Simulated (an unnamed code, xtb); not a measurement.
One start, two levels: [GeF4]+, start shape: square pyramidal with the centre at the apex.

```xyz
5

Ge     0.1810     0.3836     0.4038
F     -0.1281     1.0590    -1.1610
F     -1.5359     0.1746     0.3102
F      0.0376    -1.2508     0.9591
F      1.4454    -0.3664    -0.5121
```
Charge +1, spin multiplicity 2.

With GFN2-xTB (xtb) the first stationary point (saddle of order 2, 95i, 95i cm⁻¹; D4h, square planar) lies 127.1 kJ/mol below the start; after following the imaginary mode down by a further 46.0 kJ/mol, the intended bonds are there, in a shape that is tetrahedral; point group Td.

### Question
What does PBE-D3(BJ)/def2-TZVP, unrestricted in the unnamed code give from the same start?

### Answer
The same connectivity: the first stationary point (first-order saddle, 108i cm⁻¹; D4h, square planar) lies 199.8 kJ/mol below the start; after following the imaginary mode down by a further 64.9 kJ/mol, the intended bonds are there, in a shape that is tetrahedral; point group D2d.
Bonds (Å): Ge1–F2 1.732, Ge1–F3 1.732, Ge1–F4 1.732, Ge1–F5 1.732; angles (°): F2–Ge1–F3 106.8, F2–Ge1–F4 115.0, F2–Ge1–F5 106.8, F3–Ge1–F4 106.8, F3–Ge1–F5 115.0, F4–Ge1–F5 106.8. GFN2-xTB: This xTB method has no spin polarisation; the multiplicity only sets the occupations.
PBE-D3(BJ): <S²> = 0.75. Bonds are judged by distance (1.2 times the sum of covalent radii, 1.32 for bridging hydrogen, 1.5 where pieces are held stiffly; atoms across a flat four-ring of two O, N, S or halogen bridges, and doubly bridged s-block atoms, are not joined).
